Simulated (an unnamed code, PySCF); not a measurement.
W(NH)(S)(F)(OMe) (CH4FNOSW), SMILES [W](=[NH])([F])(=[S])[O]C, multiplicity 1. Atoms are numbered in the order given.

```xyz
10

W     -0.1784     0.1163     0.1383
N     -0.9611    -1.2414    -0.6076
H     -1.2112    -2.2167    -0.7417
S      1.0473    -0.6224     1.7305
F     -1.4918     1.2817     0.7930
O      0.9159     0.8769    -1.1524
C      1.4182     0.6214    -2.4338
H      1.4495     1.5650    -2.9995
H      2.4410     0.2190    -2.3566
H      0.7836    -0.1029    -2.9707
```
Charge 0, spin multiplicity 1.

Geometry optimised at PBE0-D3(BJ)/def2-SVP. The spin state was assumed, not searched. The def2 effective core potentials stand for the cores of W; spin–orbit coupling is left out. Other conformers were not sampled.

Two levels are set side by side: PBE-D3(BJ)/def2-SVP (unnamed code) and PBE0-D3(BJ)/def2-SVP (unnamed code). Each level has its own optimised geometry; the coordinates shown are those of the second. Frequencies come from the Hessian of PySCF at each geometry. Differences are taken from unrounded values.

```tsv
quantity	PBE0-D3(BJ)	PBE-D3(BJ)	PBE-D3(BJ) minus PBE0-D3(BJ)
mean bond length (Å)	1.481	1.495	0.014
bond W1–N2 (Å)	1.736	1.757	0.022
bond W1–S4 (Å)	2.141	2.161	0.020
bond W1–F5 (Å)	1.874	1.889	0.015
bond W1–O6 (Å)	1.855	1.874	0.019
bond O6–C7 (Å)	1.400	1.413	0.013
bond N2–H3 (Å)	1.016	1.025	0.009
bond C7–H8 (Å)	1.101	1.110	0.009
bond C7–H9 (Å)	1.102	1.111	0.009
bond C7–H10 (Å)	1.103	1.111	0.009
highest harmonic wavenumber (cm⁻¹)	3660	3532	-128
mean harmonic wavenumber (cm⁻¹)	1102	1061	-41
zero-point energy (kcal/mol)	37.81	36.40	-1.41
```

GGA bonds tend to be longer and softer than those of functionals with exact exchange. Differences between two approximate levels are no errors against the true value.
